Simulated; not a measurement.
Born–Oppenheimer molecular dynamics of GaH8NSi (11 atoms, charge 0, multiplicity 1). It starts at the highest image of a converged band. Of that band: A structure lower than the last end lies on the path between it and the top, so the climb from that side starts below the end, which may itself be a saddle point or a shallow side well. Neighbouring images differ by up to 1.6 eV, so the band resolves the path poorly. A vibrational analysis at the climbing image gives one clearly imaginary mode, 1346i cm⁻¹: a first-order saddle point.

Level of theory: RKS PBE0-D4/def2-SVP.

```yaml
ensemble: NVE (velocity Verlet)
time_step: 0.5 fs
steps_asked: 200
starting_velocities_drawn_for: 100 K
seed: 4646
```

Frames 0.5 fs apart, positions in Å, forces in eV/Å.

Velocities at 35.0 fs (Å/ps):

```
Ga -0.27 -2.98 2.01
N 4.21 -10.08 -8.15
H 11.15 -7.99 -10.40
H 8.61 -16.02 -6.63
H -10.63 23.34 8.99
H 6.53 5.14 -4.23
Si -1.07 9.11 -1.01
H -7.82 16.92 -1.58
H -3.56 12.19 3.33
H -7.13 -9.52 4.50
H -7.24 68.37 8.36
```

```xyz
11
Properties=species:S:1:pos:R:3:forces:R:3 time_fs=35.0 energy_less_start_eV=-0.555 T=576
Ga 0.305 0.199 0.256 -0.26 -0.21 0.14
N -0.093 -0.422 1.960 -0.51 -1.21 -0.09
H -0.984 -0.931 2.103 0.72 0.35 -0.17
H 0.639 -0.926 2.443 0.17 -0.12 0.26
H 1.744 0.763 0.017 0.06 -0.09 0.01
H -0.857 0.195 -0.796 0.05 -0.11 -0.08
Si -0.508 2.885 1.095 -0.04 0.75 -0.58
H -1.859 3.443 1.260 -0.33 0.39 -0.01
H 0.534 3.681 1.797 0.02 0.02 0.02
H -0.196 2.765 -0.376 0.01 0.21 0.21
H -0.611 1.515 1.619 0.11 0.02 0.30
11
Properties=species:S:1:pos:R:3:forces:R:3 time_fs=35.5 energy_less_start_eV=-0.566 T=586
Ga 0.305 0.198 0.257 -0.25 -0.19 0.12
N -0.091 -0.427 1.956 -0.24 -1.19 -0.02
H -0.978 -0.934 2.098 0.55 0.27 -0.14
H 0.643 -0.934 2.440 0.04 -0.02 0.17
H 1.738 0.775 0.021 0.07 -0.09 0.00
H -0.853 0.198 -0.798 0.04 -0.10 -0.08
Si -0.509 2.889 1.094 -0.10 1.23 -0.66
H -1.863 3.452 1.259 -0.24 0.36 -0.03
H 0.532 3.687 1.799 0.01 0.02 0.00
H -0.199 2.760 -0.374 0.03 0.21 0.18
H -0.614 1.549 1.623 0.08 -0.50 0.45
11
Properties=species:S:1:pos:R:3:forces:R:3 time_fs=36.0 energy_less_start_eV=-0.563 T=583
Ga 0.305 0.196 0.258 -0.23 -0.17 0.10
N -0.089 -0.432 1.952 0.10 -1.13 0.05
H -0.970 -0.937 2.092 0.32 0.14 -0.10
H 0.648 -0.943 2.437 -0.08 0.09 0.08
H 1.733 0.786 0.026 0.08 -0.09 0.00
H -0.850 0.200 -0.800 0.03 -0.10 -0.07
Si -0.509 2.894 1.093 -0.17 1.75 -0.74
H -1.868 3.462 1.258 -0.14 0.33 -0.05
H 0.530 3.693 1.800 0.01 0.02 -0.03
H -0.203 2.756 -0.371 0.04 0.20 0.13
H -0.618 1.582 1.629 0.05 -1.03 0.63
11
Properties=species:S:1:pos:R:3:forces:R:3 time_fs=36.5 energy_less_start_eV=-0.548 T=571
Ga 0.305 0.195 0.259 -0.21 -0.14 0.07
N -0.087 -0.438 1.948 0.46 -1.05 0.10
H -0.962 -0.940 2.086 0.04 -0.01 -0.05
H 0.652 -0.951 2.435 -0.20 0.19 0.00
H 1.728 0.797 0.030 0.09 -0.10 0.00
H -0.846 0.202 -0.803 0.02 -0.10 -0.07
Si -0.510 2.899 1.093 -0.25 2.24 -0.82
H -1.874 3.472 1.257 -0.04 0.29 -0.07
H 0.529 3.699 1.802 0.00 0.02 -0.05
H -0.206 2.753 -0.368 0.06 0.19 0.08
H -0.621 1.613 1.636 0.01 -1.53 0.82
11
Properties=species:S:1:pos:R:3:forces:R:3 time_fs=37.0 energy_less_start_eV=-0.527 T=553
Ga 0.305 0.193 0.260 -0.18 -0.11 0.04
N -0.085 -0.444 1.944 0.82 -0.95 0.14
H -0.953 -0.942 2.080 -0.26 -0.17 0.00
H 0.656 -0.958 2.432 -0.29 0.27 -0.07
H 1.724 0.808 0.035 0.10 -0.11 0.00
H -0.843 0.203 -0.805 0.02 -0.10 -0.06
Si -0.511 2.904 1.092 -0.32 2.66 -0.88
H -1.879 3.484 1.256 0.07 0.25 -0.09
H 0.527 3.705 1.804 0.00 0.02 -0.08
H -0.209 2.750 -0.364 0.07 0.18 0.02
H -0.624 1.639 1.645 -0.02 -1.96 0.98
11
Properties=species:S:1:pos:R:3:forces:R:3 time_fs=37.5 energy_less_start_eV=-0.510 T=539
Ga 0.305 0.192 0.261 -0.15 -0.07 0.00
N -0.083 -0.450 1.940 1.12 -0.84 0.17
H -0.945 -0.946 2.074 -0.53 -0.32 0.05
H 0.660 -0.965 2.430 -0.34 0.33 -0.11
H 1.719 0.819 0.039 0.10 -0.11 0.00
H -0.839 0.205 -0.808 0.01 -0.10 -0.05
Si -0.511 2.909 1.091 -0.41 2.96 -0.89
H -1.884 3.496 1.255 0.17 0.21 -0.11
H 0.525 3.712 1.805 -0.01 0.03 -0.10
H -0.212 2.747 -0.361 0.09 0.17 -0.03
H -0.627 1.662 1.657 -0.05 -2.25 1.10
11
Properties=species:S:1:pos:R:3:forces:R:3 time_fs=38.0 energy_less_start_eV=-0.505 T=535
Ga 0.304 0.190 0.262 -0.12 -0.03 -0.05
N -0.080 -0.456 1.936 1.32 -0.74 0.19
H -0.938 -0.949 2.068 -0.75 -0.44 0.09
H 0.662 -0.971 2.427 -0.36 0.35 -0.13
H 1.715 0.829 0.044 0.10 -0.12 -0.01
H -0.836 0.206 -0.811 0.00 -0.11 -0.05
Si -0.512 2.915 1.090 -0.50 3.10 -0.84
H -1.889 3.508 1.253 0.27 0.17 -0.13
H 0.523 3.718 1.806 -0.01 0.03 -0.13
H -0.215 2.745 -0.357 0.10 0.16 -0.09
H -0.630 1.679 1.671 -0.06 -2.36 1.15
11
Properties=species:S:1:pos:R:3:forces:R:3 time_fs=38.5 energy_less_start_eV=-0.519 T=547
Ga 0.304 0.189 0.263 -0.09 0.02 -0.10
N -0.077 -0.462 1.932 1.39 -0.67 0.19
H -0.933 -0.954 2.062 -0.87 -0.51 0.11
H 0.664 -0.977 2.424 -0.33 0.35 -0.11
H 1.711 0.839 0.048 0.10 -0.13 0.00
H -0.832 0.207 -0.815 0.00 -0.11 -0.04
Si -0.513 2.920 1.089 -0.60 3.05 -0.72
H -1.893 3.521 1.251 0.35 0.13 -0.15
H 0.522 3.724 1.807 0.00 0.04 -0.15
H -0.218 2.743 -0.354 0.12 0.14 -0.14
H -0.634 1.690 1.687 -0.06 -2.30 1.11
11
Properties=species:S:1:pos:R:3:forces:R:3 time_fs=39.0 energy_less_start_eV=-0.550 T=573
Ga 0.304 0.187 0.264 -0.05 0.07 -0.16
N -0.074 -0.468 1.928 1.31 -0.64 0.19
H -0.931 -0.960 2.056 -0.88 -0.51 0.12
H 0.664 -0.981 2.420 -0.26 0.31 -0.07
H 1.708 0.849 0.053 0.09 -0.14 0.00
H -0.828 0.208 -0.818 0.00 -0.11 -0.03
Si -0.513 2.926 1.088 -0.70 2.84 -0.52
H -1.896 3.534 1.249 0.42 0.09 -0.16
H 0.520 3.731 1.807 0.00 0.05 -0.16
H -0.220 2.741 -0.351 0.13 0.12 -0.19
H -0.637 1.695 1.707 -0.05 -2.06 0.99
11
Properties=species:S:1:pos:R:3:forces:R:3 time_fs=39.5 energy_less_start_eV=-0.592 T=609
Ga 0.304 0.186 0.265 -0.02 0.12 -0.22
N -0.071 -0.475 1.924 1.07 -0.65 0.19
H -0.930 -0.967 2.051 -0.78 -0.45 0.10
H 0.665 -0.985 2.417 -0.16 0.24 0.00
H 1.704 0.858 0.057 0.08 -0.15 0.00
H -0.825 0.208 -0.821 -0.01 -0.11 -0.02
Si -0.514 2.933 1.087 -0.79 2.49 -0.26
H -1.898 3.547 1.246 0.48 0.05 -0.18
H 0.518 3.738 1.807 0.01 0.05 -0.18
H -0.222 2.740 -0.349 0.14 0.10 -0.23
H -0.641 1.696 1.729 -0.02 -1.69 0.80
11
Properties=species:S:1:pos:R:3:forces:R:3 time_fs=40.0 energy_less_start_eV=-0.636 T=646
Ga 0.304 0.184 0.266 0.01 0.17 -0.28
N -0.068 -0.481 1.920 0.71 -0.70 0.18
H -0.931 -0.976 2.046 -0.57 -0.34 0.08
H 0.664 -0.988 2.413 -0.03 0.16 0.09
H 1.701 0.868 0.061 0.07 -0.16 0.00
H -0.821 0.208 -0.824 -0.01 -0.12 -0.02
Si -0.515 2.939 1.086 -0.88 2.07 0.03
H -1.899 3.561 1.243 0.52 0.03 -0.18
H 0.516 3.744 1.807 0.01 0.06 -0.19
H -0.224 2.739 -0.347 0.15 0.08 -0.25
H -0.645 1.693 1.752 0.02 -1.24 0.55
11
Properties=species:S:1:pos:R:3:forces:R:3 time_fs=40.5 energy_less_start_eV=-0.673 T=677
Ga 0.304 0.183 0.267 0.04 0.22 -0.34
N -0.065 -0.488 1.917 0.28 -0.77 0.17
H -0.933 -0.985 2.041 -0.30 -0.20 0.05
H 0.664 -0.990 2.410 0.11 0.06 0.18
H 1.698 0.876 0.066 0.06 -0.18 0.00
H -0.818 0.208 -0.828 -0.01 -0.12 -0.01
Si -0.516 2.946 1.085 -0.96 1.61 0.32
H -1.899 3.574 1.239 0.54 0.00 -0.19
H 0.515 3.752 1.806 0.03 0.07 -0.20
H -0.225 2.738 -0.346 0.15 0.07 -0.27
H -0.649 1.687 1.778 0.06 -0.76 0.28
```

Of the whole run (100 fs, mean temperature of the second half 869 K): The conserved energy stayed within 0.11 meV per atom of its start (net change -0.0027 meV per atom), so the integration is sound. The kinetic energy rose, since the run started high on the potential surface and went downhill. It ends in pieces (GaH4N + H4Si), so much of that is their flight and rotation, not heat. A run of 0.1 ps of so small a system gives no equilibrium averages. The orbitals stay closed-shell, which can raise the energy where a bond breaks towards radicals; this wasn't checked here.

Run time: 8.9 min on 2 threads of Arm Neoverse V1, with other jobs on the host, peak memory 0.23 GiB.
